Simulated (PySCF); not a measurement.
The aim was a calculation of C2H5S, charge -1, singlet, geometry from GFN2-xTB (a state made from the parent by changing its charge) with B3LYP/6-31+G*, IEF-PCM(water) in PySCF.

Input for PySCF:
```python
from pyscf import gto, scf, dft, solvent

mol = gto.Mole()
mol.atom = '''
    C     1.591791   -0.330972   -0.079150
    C     0.130082   -0.749452   -0.192358
    S    -1.003343    0.614645    0.154369
    H     1.792451    0.037144    0.926514
    H     2.268076   -1.167508   -0.291852
    H     1.798903    0.476465   -0.780779
    H    -0.071848   -1.570313    0.512938
    H    -0.065345   -1.127565   -1.207675
'''
mol.basis = '6-31+g*'
mol.charge = -1
mol.spin = 0
mol.verbose = 3
mol.build()

mf = dft.RKS(mol)
mf.xc = 'b3lyp'
mf = mf.PCM()
mf.with_solvent.method = 'IEF-PCM'
mf.with_solvent.eps = 1.78
mf.kernel()
```

The log (banner, timings and long lists left out):

```
WARN: PCM is an experimental feature. It is still in testing.
Features and APIs may be changed in the future.

converged SCF energy = -477.486355003059
```

### Question
Diagnose this run.

### Answer
The optical dielectric constant of water was typed for the static one. The run ends without an error, but with the wrong result: -477.48636 Eh against -477.54659 Eh for the correct input (37.80 kcal/mol). Mend: 78.3553.
```diff
 mf.with_solvent.method = 'IEF-PCM'
-mf.with_solvent.eps = 1.78
+mf.with_solvent.eps = 78.3553
 mf.kernel()
```
